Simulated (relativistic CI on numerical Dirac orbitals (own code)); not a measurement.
## Ac27+: sensitivity of the levels to the model

Base calculation: Dirac-Coulomb-Breit CI, orbitals from a KLI potential per configuration, QED by a radiative potential, unscaled Slater integrals.

Configuration list (outside the closed core [Kr] 4d10): 4f14 5s2, 4f14 5s 5p, 4f14 5s 5d, 4f13 5s2 5p, 4f14 5s 5f, 4f14 5p 5d, 4f14 5s 5g, 4f13 5s2 5d, 4f14 5p2, 4f13 5p3, 4f13 5p2 5d, 4f14 5d2, 4f13 5p 5d2, 4f13 5d3, 4f14 5f2, 4f13 5p 5f2, 4f13 5d 5f2. Double excitations out of closed p, d and f shells are left out; levels of such configurations are missing from the list, as are those of other unlisted configurations, and high levels can miss mixing partners.

The lowest level and the first level of each name with at least 55 % of one term (blank where a level has no safe partner in the second run):

```
            Level  Base (cm⁻¹)  Shift (cm⁻¹)
    4f14 5s2 1S_0            0             0
 4f14 5s 5p 3P°_0       436837        -70114
 4f14 5s 5p 3P°_1       473155       -106432
 4f14 5s 5p 3P°_2       899000       -532277
 4f14 5s 5p 1P°_1       982978       -503202
    4f14 5p2 3P_0      1002432       -185699
 4f13 5s2 5p 3D_3      1316818       +757364
 4f13 5s2 5p 3G_3      1389555       +694298
    4f14 5p2 3P_1      1429318       -612585
    4f14 5p2 1D_2      1436828              
  4f14 5s 5d 3D_1      1711989       -565482
  4f14 5s 5d 3D_2      1726894       -580387
 4f13 5s2 5p 3G_5      1776622       +307232
  4f14 5s 5d 3D_3      1799646       -653139
 4f13 5s2 5p 3F_4      1800129              
 4f13 5s2 5p 3D_1      1839992       +234191
    4f14 5p2 1S_0      1945350      -1040429
 4f14 5p 5d 3F°_2      2176642       -651305
 4f14 5p 5d 3F°_3      2303891       -778554
4f13 5s2 5d 3P°_2      2580734       +260813
4f13 5s2 5d 3P°_1      2661035       +180511
4f13 5s2 5d 3H°_4      2663168
```

At this charge energies of transitions that change n are usually good to better than 1 %, and those within a shell (Δn = 0) to a few per cent.

(1) One thing was changed in a second run, which moved the levels as shown. Which?
A. P86 correlation estimate
B. non-relativistic limit
C. QED terms removed
D. configuration mixing switched off
E. Breit term removed

Results:

(1) B. Non-relativistic limit. Without relativity the fine structure collapses and s electrons lose their extra binding.

LS names give the leading component of a level, which can be under half, so a name can repeat, a term be missing and a line seem to break the LS rules.

Time and hardware: of two timed runs behind this, the shorter needed 2.2 s of wall time and the longer 3.1 s, on one thread of Arm Neoverse V2. The hosts were shared, so the times are rough.
